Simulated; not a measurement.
Isolated molecules relaxed with PBE0-D4/def2-TZVP; ΔE leaves out vibrations. CBS: MP2 limit from def2 TZ/QZ plus the TZ coupled-cluster correction, frozen cores. This one scheme is used for every species. Functionals use def2-TZVPP. HSE06 is defined as in plane-wave codes. Elements past krypton have def2 core potentials. For W outer-core shells are correlated without core-valence functions, which leaves a few kJ/mol of doubt a bond. Each species was taken in one conformer, which may not be the lowest.

Reaction (ligand exchange at a W–F bond): `[CH3][W](=[NH])(=[NH])[F]` + HCl → `[CH3][W](=[NH])(=[NH])[Cl]` + H–F

**Question.** Is it downhill or uphill in electronic energy at CCSD(T)/CBS, and by how much? (An estimate is asked.)

**Answer.** The program gave: Downhill: ΔE = -0.15 eV.

**Question.** What do these levels give: BLYP-D4, PBE, HSE06, HF/def2-SVP, SCS-MP2/def2-TZVPP, CCSD/def2-TZVPP? (Best estimate.)

**Answer.** Computed: BLYP-D4 0.03, PBE 0.01, HSE06 -0.06, HF/def2-SVP 0.06, SCS-MP2/def2-TZVPP -0.20, CCSD/def2-TZVPP -0.07 eV.

Largest T1 diagnostic among the species: 0.020.

At CCSD(T), def2-SVP lies +0.17 eV from the extrapolated value and def2-TZVPP +0.04 eV. From PBE to PBE0 (25 % exact exchange), in def2-TZVPP and without D4, ΔE moves by −0.06 eV. Leaving LDA and LC-ωPBE aside and taking each functional with its dispersion term where it has one, the values, not all of them listed here, spread over 0.23 eV, from PBE-QIDH to CAM-B3LYP-D4. LDA lies −0.03 eV from PBE without D4.

Wall times of runs on species here (2 to 10 atoms): BLYP-D4/def2-TZVPP single point (4 runs), 0.15 to 2.6 s each; B3LYP-D4/def2-TZVPP single point (4 runs), 0.25 to 5.5 s each; CCSD(T)/def2-SVP single point (4 runs), 0.1 to 16 s each; CCSD(T)/def2-TZVPP single point (4 runs), 0.25 s to 6 min each. They ran on 2 to 4 threads of Arm Neoverse V1 (where recorded). Some hosts were shared, so the times are rough. The program was a development build.
